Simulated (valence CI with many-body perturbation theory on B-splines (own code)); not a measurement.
**No⁹⁵⁺: electric-dipole lines**

Computed by valence CI with perturbative core correlation (CI+MBPT): five valence electrons over a frozen Dirac-Fock core [He], radial functions for each j: 11 s, 11 p, 10 d, 8 f, 5 g, 2 h, with the one-electron correlation potential Σ1 (screened to all orders), the two-electron term Σ2, the three-electron term Σ3, Breit, model QED; selected single and double excitations, second order for the rest, scaled by the run's own slope (own B-spline code, finite nucleus).

The last digits are not significant, and no measured levels were compared; by estimate large intervals hold to a few tenths of a per cent, small ones and those within an open d or f shell to about a per cent. Among the levels kept, up to 7100 cm⁻¹ of a level comes from second order outside the variational space, and about a tenth of that is noise between levels of different J, which matters for small intervals.

Lines 51 to 100 of 600 in falling wavelength, among levels below 30386 eV, chosen from the strongest by gf and those to the six lowest levels. Wavelengths and rates use the calculated energies. Electric multipoles are in the length gauge, E1 and E2 with the static RPA response of the core. Weak lines are less certain than strong ones. Lines between different terms over intervals too small for the method are left out, as are lines whose strength nearly cancels. The highest levels of a list are the least certain.

Levels are named by their leading jj configuration (3d3/2^4 stands for four electrons in 3d with j = 3/2), which in mixed levels can hold well under half, so a name can repeat and another be missing. Letters in brackets count levels of one name in rising energy.

```csv
λ vac (nm),Upper,Lower,A (s⁻¹),S (a.u.) with core polarisation,S without
4.516,(2s^2 2p1/2 2p3/2 3p1/2) J=3/2 [b],(2s^2 2p1/2 2p3/2 3s) J=3/2 [a],1.08e+10,1.96e-03,1.96e-03
3.229,(2s^2 2p1/2 2p3/2 3d3/2) J=5/2 [b],(2s^2 2p1/2^2 4p3/2) J=3/2,1.13e+10,1.13e-03,1.13e-03
2.856,(2s^2 2p1/2^2 5d3/2) J=3/2,(2s^2 2p1/2^2 5p1/2) J=1/2,3.28e+12,1.51e-01,1.51e-01
2.785,(2s 2p1/2^2 2p3/2 3p1/2) J=5/2,(2s^2 2p1/2 2p3/2 3p1/2) J=3/2 [b],1.88e+10,1.20e-03,1.20e-03
2.781,(2s^2 2p1/2^2 5p3/2) J=3/2,(2s^2 2p1/2^2 5s) J=1/2,3.75e+12,1.59e-01,1.59e-01
2.745,(2s 2p1/2 2p3/2^2 3s) J=7/2,(2s^2 2p3/2^2 3s) J=5/2,1.80e+10,1.47e-03,1.47e-03
2.564,(2s 2p1/2 2p3/2^2 3s) J=5/2 [b],(2s^2 2p3/2^2 3s) J=3/2,2.20e+10,1.10e-03,1.10e-03
2.457,(2s 2p1/2^2 2p3/2 3d3/2) J=7/2,(2s^2 2p1/2 2p3/2 3d3/2) J=5/2 [b],3.29e+10,1.93e-03,1.93e-03
2.437,(2s 2p1/2^2 2p3/2 3d5/2) J=9/2,(2s^2 2p1/2 2p3/2 3d5/2) J=9/2,2.70e+10,1.93e-03,1.93e-03
2.416,(2s 2p1/2^2 2p3/2 3d5/2) J=7/2 [a],(2s^2 2p1/2 2p3/2 3d5/2) J=7/2 [b],2.91e+10,1.62e-03,1.62e-03
2.406,(2s 2p1/2^2 2p3/2 3s) J=5/2,(2s^2 2p1/2 2p3/2 3s) J=5/2,2.97e+10,1.23e-03,1.23e-03
2.404,(2s 2p1/2^2 2p3/2 3p3/2) J=7/2,(2s^2 2p1/2 2p3/2 3p3/2) J=7/2,1.31e+10,7.20e-04,7.21e-04
2.394,(2s 2p1/2^2 2p3/2 3d5/2) J=9/2,(2s^2 2p1/2 2p3/2 3d5/2) J=7/2 [a],1.75e+11,1.19e-02,1.19e-02
2.389,(2s 2p1/2^2 2p3/2 3d5/2) J=7/2 [a],(2s^2 2p1/2 2p3/2 3d5/2) J=5/2 [b],1.05e+11,5.66e-03,5.66e-03
2.359,(2s 2p1/2^2 2p3/2 3d3/2) J=7/2,(2s^2 2p1/2 2p3/2 3d3/2) J=7/2,3.02e+10,1.57e-03,1.57e-03
2.348,(2s 2p1/2^2 2p3/2 3d3/2) J=5/2 [a],(2s^2 2p1/2 2p3/2 3d3/2) J=3/2 [a],2.30e+10,8.80e-04,8.81e-04
2.341,(2s 2p1/2^2 2p3/2 3s) J=5/2,(2s^2 2p1/2 2p3/2 3s) J=3/2 [a],2.72e+10,1.03e-03,1.04e-03
2.337,(2s 2p1/2^2 2p3/2 3d3/2) J=5/2 [a],(2s^2 2p1/2 2p3/2 3d3/2) J=5/2 [a],3.23e+10,1.22e-03,1.22e-03
2.323,(2s 2p1/2^2 2p3/2 3d5/2) J=5/2 [a],(2s^2 2p1/2 2p3/2 3d5/2) J=5/2 [a],3.24e+10,1.20e-03,1.20e-03
2.319,(2s 2p1/2^2 2p3/2 3p1/2) J=5/2,(2s^2 2p1/2 2p3/2 3p1/2) J=5/2,3.21e+10,1.18e-03,1.19e-03
2.317,(2s 2p1/2^2 2p3/2 3d5/2) J=5/2 [a],(2s^2 2p1/2 2p3/2 3d5/2) J=3/2 [a],7.65e+10,2.82e-03,2.82e-03
2.305,(2s 2p1/2^2 2p3/2 3d5/2) J=1/2,(2s^2 2p1/2 2p3/2 3d5/2) J=3/2 [b],6.34e+10,7.67e-04,7.68e-04
2.287,(2s 2p1/2 2p3/2^3) J=5/2,(2s^2 2p3/2^3) J=3/2,4.78e+10,1.70e-03,1.70e-03
2.280,(2s^2 2p1/2 2p3/2 3d5/2) J=5/2 [a],(2s^2 2p1/2 2p3/2 3p3/2) J=5/2 [b],1.30e+11,4.57e-03,4.57e-03
2.273,(2s^2 2p1/2 2p3/2 3d5/2) J=3/2 [b],(2s^2 2p1/2 2p3/2 3p3/2) J=1/2 [b],3.29e+11,7.64e-03,7.64e-03
2.266,(2s 2p1/2^2 2p3/2 3p1/2) J=3/2 [a],(2s^2 2p1/2 2p3/2 3p1/2) J=3/2 [a],3.90e+10,8.97e-04,8.98e-04
2.264,(2s^2 2p1/2 2p3/2 3d5/2) J=1/2,(2s^2 2p1/2 2p3/2 3p3/2) J=1/2 [b],3.26e+11,3.73e-03,3.73e-03
2.261,(2s^2 2p1/2 2p3/2 3d5/2) J=3/2 [a],(2s^2 2p1/2 2p3/2 3p3/2) J=3/2 [b],2.33e+11,5.32e-03,5.32e-03
2.256,(2s^2 2p1/2 2p3/2 3d5/2) J=5/2 [a],(2s^2 2p1/2 2p3/2 3p3/2) J=3/2 [b],6.68e+10,2.27e-03,2.27e-03
2.250,(2s 2p1/2^2 2p3/2 3p1/2) J=3/2 [a],(2s^2 2p1/2 2p3/2 3p1/2) J=1/2,4.17e+10,9.38e-04,9.39e-04
2.240,(2s 2p1/2^2 2p3/2 3d5/2) J=3/2 [a],(2s^2 2p1/2 2p3/2 3d5/2) J=5/2 [a],4.77e+10,1.06e-03,1.06e-03
2.214,(2s 2p1/2^2 2p3/2 3d5/2) J=5/2 [a],(2s 2p1/2^2 2p3/2 3p3/2) J=5/2 [a],2.90e+11,9.32e-03,9.32e-03
2.209,(2s 2p1/2^2 2p3/2 3d5/2) J=3/2 [b],(2s 2p1/2^2 2p3/2 3p3/2) J=1/2 [b],5.70e+11,1.21e-02,1.21e-02
2.208,(2s^2 2p1/2 2p3/2 3d5/2) J=7/2 [b],(2s^2 2p1/2^2 4f5/2) J=5/2,4.06e+10,1.72e-03,1.72e-03
2.201,(2s^2 2p1/2 2p3/2 3d5/2) J=5/2 [b],(2s^2 2p1/2 2p3/2 3p3/2) J=5/2 [b],1.51e+11,4.78e-03,4.78e-03
2.200,(2s 2p1/2^2 2p3/2 3s) J=3/2 [a],(2s^2 2p1/2 2p3/2 3s) J=1/2,3.11e+10,6.54e-04,6.55e-04
2.197,(2s 2p1/2^2 2p3/2 3d5/2) J=5/2 [b],(2s 2p1/2^2 2p3/2 3p3/2) J=3/2 [b],6.71e+11,2.11e-02,2.11e-02
2.195,(2s 2p1/2^2 2p3/2 3d5/2) J=7/2 [a],(2s 2p1/2^2 2p3/2 3p3/2) J=5/2 [a],5.17e+11,2.16e-02,2.16e-02
2.184,(2s 2p1/2^2 2p3/2 3d5/2) J=3/2 [a],(2s 2p1/2^2 2p3/2 3p3/2) J=1/2 [a],2.81e+11,5.77e-03,5.78e-03
2.178,(2s^2 2p1/2 2p3/2 3d5/2) J=5/2 [b],(2s^2 2p1/2 2p3/2 3p3/2) J=3/2 [b],5.21e+11,1.60e-02,1.60e-02
2.178,(2s^2 2p1/2 2p3/2 3d5/2) J=7/2 [b],(2s^2 2p1/2 2p3/2 3p3/2) J=5/2 [b],5.97e+11,2.44e-02,2.44e-02
2.175,(2s^2 2p1/2 2p3/2 3d5/2) J=7/2 [a],(2s^2 2p1/2 2p3/2 3p3/2) J=7/2,3.12e+10,1.27e-03,1.27e-03
2.174,(2s 2p1/2^2 2p3/2 3d5/2) J=3/2 [b],(2s 2p1/2^2 2p3/2 3p3/2) J=3/2 [b],1.96e+11,3.98e-03,3.98e-03
2.168,(2s 2p1/2^2 2p3/2 3d5/2) J=7/2 [b],(2s 2p1/2^2 2p3/2 3p3/2) J=5/2 [b],8.21e+11,3.31e-02,3.31e-02
2.167,(2s 2p1/2^2 2p3/2 3d5/2) J=9/2,(2s 2p1/2^2 2p3/2 3p3/2) J=7/2,6.34e+11,3.18e-02,3.18e-02
2.167,(2s 2p1/2^2 2p3/2^2) J=5/2,(2s^2 2p1/2 2p3/2^2) J=5/2,4.51e+10,1.36e-03,1.36e-03
2.167,(2s^2 2p1/2^2 3d5/2) J=5/2,(2s^2 2p1/2^2 3p3/2) J=3/2,8.18e+11,2.46e-02,2.46e-02
2.157,(2s 2p1/2^2 2p3/2 3p3/2) J=5/2 [a],(2s^2 2p1/2 2p3/2 3p3/2) J=5/2 [a],2.25e+10,6.68e-04,6.69e-04
2.141,(2s^2 2p1/2 2p3/2 3d5/2) J=9/2,(2s^2 2p1/2 2p3/2 3p3/2) J=7/2,8.40e+11,4.07e-02,4.07e-02
2.138,(2s 2p1/2^2 2p3/2 3d5/2) J=3/2 [a],(2s 2p1/2^2 2p3/2 3p3/2) J=5/2 [a],7.96e+10,1.54e-03,1.54e-03
```

Time and hardware: the run behind this took 2 min (wall time) on one thread of Arm Neoverse V1. The host was shared with other jobs, which can slow a run.
